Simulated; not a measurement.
Consider the ligand exchange at the Si–O bond: `O=CO[SiH2]F` + `C#CNC` → `C#CN(C)[SiH2]F` + `O=CO`.

Calculated with an electronic-structure code (gas phase, PBE0-D4/def2-TZVP geometries, no zero-point term in ΔE). CCSD(T)/CBS is the MP2 limit (def2-TZVPP, def2-QZVPP) plus CCSD(T) − MP2 in def2-TZVPP, frozen cores. This one scheme is used for every species. DFT in def2-TZVPP. B3LYP here is the variant with VWN-RPA as its local correlation; programs differ in this. One conformer a species, not always the lowest.

```
             level  ΔE (kcal/mol)  difference from CCSD(T)/CBS
            PBE-D4            3.6                         -1.6
         r2SCAN-D4            5.4                          0.2
           PBE0-D4            4.3                         -0.9
          B3LYP-D4            5.1                         -0.1
           ωB97X-V            5.5                          0.3
           ωB97M-V            5.3                          0.1
            B2PLYP            5.8                          0.6
               PBE            4.4                         -0.8
            r2SCAN            5.6                          0.4
              PBE0            4.9                         -0.3
             B3LYP            6.3                          1.1
     HF/def2-TZVPP            8.5                          3.3
    MP2/def2-TZVPP            4.4                         -0.8
SCS-MP2/def2-TZVPP            5.2                          0.0
   CCSD/def2-TZVPP            5.5                          0.3
CCSD(T)/def2-TZVPP            5.0                         -0.2
     HF/def2-QZVPP            8.7                          3.5
    MP2/def2-QZVPP            4.5                         -0.7
SCS-MP2/def2-QZVPP            5.3                          0.1
      HF/CBS(def2)            8.7                          3.5
     MP2/CBS(def2)            4.6                         -0.6
    CCSD/CBS(def2)            5.7                          0.5
       CCSD(T)/CBS            5.2                            0
```

Largest T1 diagnostic among the species: 0.016.

The D4 term adds −1.2 kcal/mol with B3LYP and −0.7 kcal/mol with PBE0; it sums over pairs of atoms, weighted by their polarisabilities, and B3LYP, whose exchange is more repulsive, gets the larger term. In def2-TZVPP, CCSD(T) changes the Hartree–Fock value by −3.5 kcal/mol (the triples alone add −0.5 kcal/mol) and MP2 changes it by −4.1 kcal/mol.

CCSD(T)/CBS has its own doubt, a few kJ/mol and more with outer-core shells, so smaller differences from it don't rank the levels.

Wall times of runs on species here (5 to 12 atoms): PBE-D4/def2-TZVPP single point (4 runs), 1.4 to 3 s each on 2 to 4 threads; B3LYP-D4/def2-TZVPP single point (4 runs), 2 to 6 s each on 2 to 4 threads; B97M-V/def2-TZVPP single point (3 runs), 3.7 to 10 s each on 2 threads; MP2/def2-QZVPP single point (3 runs), 16 to 33 s each on 2 to 4 threads; CCSD(T)/def2-TZVPP single point (4 runs), 11 s to 4.9 min each on 2 to 4 threads; CCSD(T)/def2-QZVPP single point, 8 min on 2 threads. They ran on various AMD EPYC and Arm Neoverse processors (where recorded). Some hosts were shared with other jobs. The program was a development build.
